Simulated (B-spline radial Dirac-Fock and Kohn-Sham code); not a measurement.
## Md⁷³⁺: eigenvalues, ΔSCF and the reference

System: Md⁷³⁺ in the configuration 1s2 2s2 2p6 3s2 3p6 3d10.

The density-functional columns are spherical, spin-unpolarised Dirac-Kohn-Sham results without Breit or QED terms: −ε is minus the orbital energy of the initial state and ΔSCF the difference of two total energies. The reference in the last column comes from multi-electron Dirac-Fock with separately optimised hole states, Breit and Lamb-shift corrections added in first order. All numbers are from a radial finite-basis atomic code, in eV; a selection of levels is shown. The Kohn-Sham columns are given as differences from the reference. For the 1s level of heavy atoms much of the gap between ΔSCF and the reference is the Breit and QED part, -1022.6 eV here; for other levels the error of the functional can be larger.

| level | LDA −ε − DF | LDA ΔSCF − DF | Dirac-Fock |
| --- | --- | --- | --- |
| K | +79.6 | +1037.5 | 150796.5 |
| L1 | -216.6 | +8.7 | 33518.1 |
| L2 | -121.1 | +164.9 | 32592.8 |
| L3 | -190.3 | +28.2 | 26468.9 |
| M1 | -139.1 | -46.8 | 12252.9 |
| M2 | -107.7 | -8.6 | 11847.7 |
| M3 | -112.0 | -26.2 | 10318.2 |
| M4 | -85.6 | +14.2 | 9728.3 |
| M5 | -90.9 | +4.8 | 9433.9 |

For the outermost level NIST gives 9430 ± 90 eV (theoretical); the differences from it are LDA −ε -87.01, LDA ΔSCF +8.76, Dirac-Fock +3.93 eV.

Values without a named source are computed, but for edge energies of neutral atoms, which are taken from tables.
